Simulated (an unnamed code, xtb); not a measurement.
## C7H9F: which of two isomers lies lower

Structure X is `FCC1=CCCC=C1`, a singlet and structure Y is `F[C@@H]1C[C@@H]2C=C[C@H]1C2`, a singlet. Both are isolated molecules in the gas phase, relaxed with B3LYP/def2-SVP; the shapes shown needn't be the lowest conformers.

X (Å):

```xyz
17

C     1.4308   -0.6871   -0.9234
C     0.3963    0.0865   -0.1529
C    -0.2655    1.1360   -0.6768
C    -1.3412    1.8396    0.1142
C    -1.0848    1.7772    1.6281
C    -0.6060    0.4129    2.0616
C     0.1016   -0.3611    1.2191
F     1.5869   -0.2103   -2.2066
H     1.1436   -1.7551   -0.9787
H     2.4114   -0.6377   -0.4119
H    -0.0672    1.4400   -1.7073
H    -1.4405    2.8876   -0.2109
H    -2.3154    1.3610   -0.1182
H    -0.3085    2.5200    1.9062
H    -1.9906    2.0695    2.1832
H    -0.7932    0.0871    3.0895
H     0.4892   -1.3304    1.5508
```

Y (Å):

```xyz
17

C    -0.2556   -0.9257    2.1280
C    -0.5613    0.5886    2.2591
C    -1.8505    0.7550    1.3869
C    -2.9574    0.0023    2.1104
C    -2.6862   -1.3085    2.0126
C    -1.4002   -1.4487    1.2100
C    -1.5336   -0.2460    0.2486
F    -0.2515   -1.5654    3.3567
H     0.7303   -1.1112    1.6692
H    -0.7168    0.8540    3.3143
H     0.2657    1.2019    1.8688
H    -2.0737    1.7914    1.0987
H    -3.7488    0.4702    2.6999
H    -3.2056   -2.1311    2.5061
H    -1.2013   -2.4358    0.7711
H    -0.6063   -0.0083   -0.3000
H    -2.3603   -0.3677   -0.4665
```

Problem. Estimate E(Y) − E(X) at the level CCSD(T)/def2-SVP + ΔMP2/def2-TZVPP.

Solution. Calculated at CCSD(T)/def2-SVP + ΔMP2/def2-TZVPP: E(Y) − E(X) = −0.173 eV, so structure Y lies lower.

How the difference moves with the method:

```
                             level        geometry  E(Y) − E(X) (eV)  departure from the last row (eV)  job, with rough time for the two
                          GFN2-xTB        GFN2-xTB              −0.589                            −0.416                      optimisation
                         HF/STO-3G        GFN2-xTB              −1.090                            −0.917              single point, 0.46 s
                r2SCAN-D4/def2-SVP        GFN2-xTB              −0.132                            +0.041               single point, 4.5 s
                    B3LYP/def2-SVP  B3LYP/def2-SVP              +0.108                            +0.281                optimisation, 39 s
                       HF/def2-SVP  B3LYP/def2-SVP              +0.129                            +0.302           part of the CCSD(T) run
                      MP2/def2-SVP  B3LYP/def2-SVP              −0.280                            −0.107           part of the CCSD(T) run
                  CCSD(T)/def2-SVP  B3LYP/def2-SVP              −0.148                            +0.025                      single point
CCSD(T)/def2-SVP + ΔMP2/def2-TZVPP  B3LYP/def2-SVP              −0.173                                               single point, 2.2 min
```

As drawn, Y has 2 C–C in place of 1 C=C. Structure X has a 6-membered ring, Y 2 5-membered rings.

B3LYP/def2-SVP, HF/def2-SVP put the two in the other order. The largest departure from CCSD(T)/def2-SVP + ΔMP2/def2-TZVPP is that of HF/STO-3G, 0.917 eV. The last row adds to CCSD(T) the change of the MP2 difference between the two basis sets, here −0.025 eV.

With thermal terms from frequencies at re-optimised GFN2-xTB minima (ideal gas, soft modes damped towards free rotors, one conformer each, 298.15 K, 1 atm): the zero-point term adds +0.086 eV; ΔH is −0.130 and ΔG −0.024 eV.

The correlated steps freeze 8 core orbitals. Mirror images aren't counted in ΔG. Run with the unnamed code, xtb 6.7.1; the last row on 4 threads of Arm Neoverse V1 on a shared host.
